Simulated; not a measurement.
Values are calculated unless marked as measured or tabulated.
All-electron atom: the einsteinium ion Es+ in [Hg] 5f11 6p5.75 7s1 7p0.25 (fractional occupations, a model configuration).

Code: a radial shooting solver on a logarithmic mesh with Libxc functionals. Model: scalar-relativistic Kohn-Sham, PBE, spin-polarised, spherical densities, finite nucleus; open shells are filled with parallel spins first (spin-orbit coupling, left out, can overturn this in heavy ions); Fermi nuclear charge, rms radius 5.85 fm (estimated from 0.836 A^(1/3) + 0.57 fm).

Energy parts (hartree):
part                       energy
total                 -33794.0997
kinetic                41066.0568
electron-nucleus      -86742.8932
Hartree                12422.6368
exchange-correlation    -539.9001

Orbitals (lengths in bohr, moments of r in powers of bohr; <r^-3> diverges for s and p1/2; r(max) is where P^2 peaks; r(90%) holds 90 % of the orbital's charge):
orbital,occ.,eigenvalue (hartree),r(90%),<r^4>,<r^-3>,r(max)
1s up,1,-5107.987,0.0228,1.312e-07,-,0.007065
1s down,1,-5107.986,0.0228,1.312e-07,-,0.007065
2s up,1,-983.2647,0.0802,0.00001729,-,0.04297
2s down,1,-983.2638,0.0802,0.00001728,-,0.04297
2p up,3,-794.1903,0.0799,0.00001707,65330,0.03756
2p down,3,-794.1893,0.0799,0.00001707,65330,0.03756
3s up,1,-254.1769,0.195,0.0006077,-,0.1223
3s down,1,-254.1618,0.195,0.0006077,-,0.1223
3p up,3,-202.5598,0.207,0.0007703,16310,0.1269
3p down,3,-202.5438,0.207,0.0007702,16320,0.1269
3d up,5,-162.6825,0.195,0.0006015,1685,0.1042
3d down,5,-162.6697,0.195,0.0006014,1686,0.1042
4s up,1,-67.63018,0.406,0.01183,-,0.2713
4s down,1,-67.62027,0.406,0.01183,-,0.2713
4p up,3,-50.81656,0.446,0.01709,4459,0.2936
4p down,3,-50.80826,0.446,0.01709,4459,0.2936
4d up,5,-35.62805,0.471,0.02104,426.0,0.2960
4d down,5,-35.61874,0.471,0.02102,426.0,0.2961
4f up,7,-20.17142,0.476,0.02165,98.00,0.2536
4f down,7,-20.15680,0.476,0.02161,97.99,0.2536
5s up,1,-15.69174,0.815,0.1949,-,0.5534
5s down,1,-15.64651,0.814,0.1941,-,0.5530
5p up,3,-10.32621,0.930,0.3302,1138,0.6190
5p down,3,-10.26875,0.929,0.3288,1142,0.6185
5d up,5,-5.16297,1.10,0.6415,90.96,0.6910
5d down,5,-5.09562,1.10,0.6395,91.36,0.6901
6s up,1,-2.45977,1.81,4.765,-,1.162
6s down,1,-2.39387,1.82,4.833,-,1.164
6p up,3,-1.22211,2.35,13.34,169.6,1.415
6p down,2.75,-1.16855,2.36,13.61,166.5,1.421
5f up,7,-0.49732,1.84,6.028,10.56,0.8474
5f down,4,-0.42850,1.87,6.497,10.48,0.8463
7s up,1,-0.38639,4.99,265.3,-,3.015
7s down,0,-0.34385,4.95,260.0,-,3.028
6d up,0,-0.27986,4.52,179.3,4.623,2.182
6d down,0,-0.23743,4.49,176.1,4.555,2.189
7p up,0.25,-0.21562,6.96,993.4,15.11,4.153

The highest occupied level is 7p up at -5.867 eV. The configuration is held as typed, so some empty levels lie below it. Summed over all electrons, <r^2> = 72.46 bohr^2, which gives a Langevin (diamagnetic) susceptibility term of -57.4 x 10^-6 cm^3/mol. Spin moment in Bohr magnetons: 4.5.

The run behind this took 0.61 s of wall time on one thread (processor not recorded).
